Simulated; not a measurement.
Reaction (isomerisation): `N[SiH2][CH2][GeH3]` → `C[NH][GeH2][SiH3]`

Gas-phase electronic energies from the program, PBE0-D4/def2-TZVP geometries. CCSD(T)/CBS is the MP2 limit (def2-TZVPP, def2-QZVPP) plus CCSD(T) − MP2 in def2-TZVPP, frozen cores. Functionals use def2-TZVPP. B3LYP here is the variant with VWN-RPA as its local correlation; programs differ in this. For Ge outer-core shells are correlated without core-valence functions, which leaves a few kJ/mol of doubt a bond. Scalar relativity is left out up to krypton. One conformer a species, not always the lowest.

`N[SiH2][CH2][GeH3]`:

```xyz
13

N     0.592   -1.699    1.029
Si   -0.516   -1.271   -0.212
C    -0.955    0.545   -0.326
Ge    0.611    1.719   -0.302
H     1.578   -1.524    0.933
H     0.315   -1.718    1.996
H     0.108   -1.665   -1.504
H    -1.761   -2.053    0.019
H    -1.607    0.836    0.503
H    -1.509    0.724   -1.253
H     1.700    1.170   -1.245
H     0.244    3.143   -0.757
H     1.198    1.794    1.118
```

`C[NH][GeH2][SiH3]`:

Cartesian coordinates in Å:
```
C 1.749 0.252 -0.869
N 1.241 -0.836 -0.055
Ge -0.588 -1.078 0.019
Si -1.783 0.834 0.833
H 1.505 1.260 -0.502
H 2.838 0.182 -0.953
H 1.346 0.168 -1.882
H 1.669 -0.845 0.861
H -0.830 -2.295 0.931
H -1.033 -1.401 -1.422
H -1.461 2.038 0.018
H -1.399 1.111 2.244
H -3.253 0.609 0.777
```

| level | ΔE (kcal/mol) |
| --- | --- |
| PBE-D4 | 22.2 |
| B3LYP-D4 | 24.3 |
| ωB97X-V | 25.0 |
| SCS-MP2/def2-TZVPP | 26.6 |

(1) What does CCSD(T)/CBS give? (An estimate is asked.)

Largest T1 diagnostic among the species: 0.012.

Results:

(1) The calculation gave: +26.7 kcal/mol. The listed levels differ from it by -4.5, -2.4, -1.7, -0.1 kcal/mol.

From PBE to PBE0 (25 % exact exchange), in def2-TZVPP and without D4, ΔE moves by +1.9 kcal/mol.

CCSD(T)/CBS has its own doubt, a few kJ/mol and more with outer-core shells, so smaller differences from it don't rank the levels.

Wall-clock times of runs on species here (13 atoms): PBE-D4/def2-TZVPP single point (2 runs), 1.1 to 2.6 s each; PBE0-D4/def2-TZVPP single point (2 runs), 1.4 to 3.4 s each; B3LYP-D4/def2-TZVPP single point (2 runs), 2.2 to 5.5 s each; MP2/def2-QZVPP single point (2 runs), 10 to 34 s each; PBE0-D4/def2-TZVP relaxation (2 runs), 9.5 to 55 s each; CCSD(T)/def2-TZVPP single point (2 runs), 78 s to 3.9 min each. They ran on 4 threads of AMD EPYC 9R45 or Arm Neoverse V2. The hosts were shared with other jobs. The program was a development build.
